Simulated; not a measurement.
Start from `C/C(O)=C/Br` and change one atom or group (the configuration at the double bond changes too) to get `B/C=C(\C)O`.

PBE0-D4/def2-TZVP geometries, multiplicity 1. Each molecule was computed in one conformer, which needn't be the lowest.

Scalar relativity is left out up to krypton.

| property | `C/C(O)=C/Br` |
| --- | --- |
| size of the dipole moment (B3LYP/def2-TZVPP) / D | 1.21 |
| LUMO energy (PBE0/def2-TZVPP) / eV | 0.37 |
| LUMO energy (PBE/def2-TZVPP) / eV | -0.68 |
| LUMO energy (B3LYP/def2-TZVPP) / eV | 0.08 |
| HOMO energy (ωB97M-V/def2-TZVPP) / eV | -8.73 |
| HOMO energy (PBE0/def2-TZVPP) / eV | -6.56 |

Task: Give the same properties after the change, and the shifts. (Estimate.)

Result: the program gave:
```csv
property,`B/C=C(\C)O`,shift
size of the dipole moment (B3LYP/def2-TZVPP) / D,3.73,2.52
LUMO energy (PBE0/def2-TZVPP) / eV,-1.39,-1.76
LUMO energy (PBE/def2-TZVPP) / eV,-2.31,-1.63
LUMO energy (B3LYP/def2-TZVPP) / eV,-1.60,-1.68
HOMO energy (ωB97M-V/def2-TZVPP) / eV,-9.34,-0.61
HOMO energy (PBE0/def2-TZVPP) / eV,-7.19,-0.63
```

With PBE0 the HOMO falls by 0.63 eV and the LUMO falls by 1.76 eV, so the gap narrows by about 1.13 eV. PBE moves the HOMO by -0.76 eV and ωB97M-V by -0.61 eV. Dipoles are sizes alone; their direction can turn.

B3LYP here is the variant with VWN-RPA as its local correlation; programs differ in this.

Spin–orbit coupling is left out; it splits and shifts lone-pair levels of the heavy atoms by tenths of an eV.

Positive LUMOs are unbound, so they and the gaps depend on the basis.

Wall-clock times of runs on species here (10 to 12 atoms): PBE0-D4/def2-TZVPP single point (2 runs), 0.85 to 3.4 s each; wB97M-V/def2-TZVPP single point (2 runs), 3 to 12 s each; B97M-V/def2-TZVPP single point, 10 s; PBE0-D4/def2-TZVP relaxation (2 runs), 7 to 26 s each; PBE0-D4/def2-TZVP vibrational analysis, 3.1 min. They ran on 4 threads of AMD EPYC 9R45 or Arm Neoverse V1. The hosts were shared, and the program was a development build.
